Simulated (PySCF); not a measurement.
trans-Ti(py)2F4, C10H10F4N2Ti (singlet state).
Bonds: Ti1–N2, Ti1–N13, Ti1–F24, Ti1–F25, Ti1–F26, Ti1–F27, N2–C3, N2–C7, C3–C4, C4–C5, C5–C6, C6–C7, N13–C14, N13–C18, C14–C15, C15–C16, C16–C17, C17–C18. Hydrogens: H8 on C3; H9 on C4; H10 on C5; H11 on C6; H12 on C7; H19 on C14; H20 on C15; H21 on C16; H22 on C17; H23 on C18.

NICS = −σ at a ghost point: NICS(0) at the centroid of the ring atoms, NICS(1) 1 Å to either side along the normal of their mean plane, zz for the tensor component along that normal. Level: GIAO B3LYP/pcSseg-1 (pcSseg-2 on Ti) (PySCF, non-relativistic, gas phase) on the PBE0-D3(BJ)/def2-SVP geometry, one conformer.

Ring bond lengths (Å): N2–C3 1.338, C3–C4 1.390, C4–C5 1.392, C5–C6 1.392, C6–C7 1.390, C7–N2 1.338; N13–C14 1.338, C14–C15 1.390, C15–C16 1.392, C16–C17 1.392, C17–C18 1.390, C18–N13 1.339.

**Question.** What do the NICS probes read (ppm)?

**Answer.** 
| ring | type | NICS(0) | NICS(1), two faces | NICS(1)zz, two faces | rms pucker (Å) | centre to ring atoms, mean (Å) |
| --- | --- | --- | --- | --- | --- | --- |
| N2–C3–C4–C5–C6–C7 | 6-membered ring with N | -7.5 | -10.8 / -10.8 | -27.9 / -27.9 | 0.00 | 1.37 |
| N13–C14–C15–C16–C17–C18 | 6-membered ring with N | -7.5 | -10.8 / -10.8 | -27.9 / -27.9 | 0.00 | 1.37 |

**Question.** What can be read from them?

**Answer.** 
- N2–C3–C4–C5–C6–C7: mean NICS(1)zz -27.9 ppm, shielded.
- N13–C14–C15–C16–C17–C18: mean NICS(1)zz -27.9 ppm, shielded.

**Question.** What is the mean of the two in-plane components of NICS at the first NICS(1) probe listed for ring N13–C14–C15–C16–C17–C18, 1 Å off the ring?

**Answer.** The isotropic value is a third of the trace: (3 × -10.8 − (-27.9))/2 = -2.3 ppm.

**Question.** List the ring angles.

**Answer.** 
- N2–C3–C4–C5–C6–C7: N2 119.5°, C3 122.0°, C4 118.9°, C5 118.8°, C6 118.9°, C7 122.0°; sum 720.0° against 720° for a flat convex ring.
- N13–C14–C15–C16–C17–C18: N13 119.5°, C14 122.0°, C15 118.9°, C16 118.8°, C17 118.9°, C18 122.0°; sum 720.0° against 720° for a flat convex ring.

**Question.** How do the values depend on the level or the medium?

**Answer.** 
| level | NICS(0), N2–C3–C4–C5–C6–C7 | mean NICS(1)zz, N2–C3–C4–C5–C6–C7 | NICS(0), N13–C14–C15–C16–C17–C18 | mean NICS(1)zz, N13–C14–C15–C16–C17–C18 |
| --- | --- | --- | --- | --- |
| B3LYP/pcSseg-1 (pcSseg-2 on Ti), gas | -7.5 | -27.9 | -7.5 | -27.9 |
| PBE/pcSseg-1 (pcSseg-2 on Ti), gas | -7.2 | -27.5 | -7.2 | -27.5 |
| PBE0/pcSseg-1 (pcSseg-2 on Ti), gas | -7.6 | -28.2 | -7.6 | -28.2 |

The geometry is the same throughout.

Wall-clock times with 27 atoms in the input: B3LYP/pcSseg-1 Ti:pcSseg-2 NMR shielding, 2 min; PBE/pcSseg-1 Ti:pcSseg-2 NMR shielding, 2.1 min; PBE0/pcSseg-1 Ti:pcSseg-2 NMR shielding, 3.2 min. They ran on 2 threads of Intel Xeon Platinum 8488C. Each time covers all that its run computed. The machines were shared, so the times are rough.
